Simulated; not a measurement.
The numbers below are computed, except where a source is named.
At IV, configuration [Hg] 6p2 (the NIST ground configuration). Code: a radial shooting solver on a logarithmic mesh with Libxc functionals. Model: scalar-relativistic Kohn-Sham, PBEsol, spin-polarised, spherical densities, finite nucleus; open shells are filled with parallel spins first (spin-orbit coupling, left out, can overturn this in heavy ions); Fermi nuclear charge, rms radius 5.5391 fm.

Unscreened Slater integrals over Kohn-Sham orbitals (eV). They are taken over the spin-up orbitals.

integral     value
F0(6p,6p)   10.901
F2(6p,6p)   6.0265
F0(6p,6s)   11.836
G1(6p,6s)   7.5013
F0(6p,5d)   13.225
F2(6p,5d)   4.4412
G1(6p,5d)   1.5825
G3(6p,5d)   1.4179
F0(6p,5p)   13.591
F2(6p,5p)   3.5756
G0(6p,5p)  0.62664
G2(6p,5p)  0.85700
F0(6s,6s)   13.212
F0(6s,5d)   15.521
G2(6s,5d)   3.0775
F0(6s,5p)   16.102
G1(6s,5p)   1.3345
F0(5d,5d)   21.948
F2(5d,5d)   11.571
F4(5d,5d)   7.7903
F0(5d,5p)   24.148
F2(5d,5p)   12.398
G1(5d,5p)   15.259
G3(5d,5p)   9.5493
F0(5p,5p)   27.329
F2(5p,5p)   14.755

Derived for the open shells (J is the average intra-shell exchange parameter used in DFT+U). 6p: J = F2/5 = 1.205 eV.

The run behind this took 0.34 s on one thread (processor not recorded).
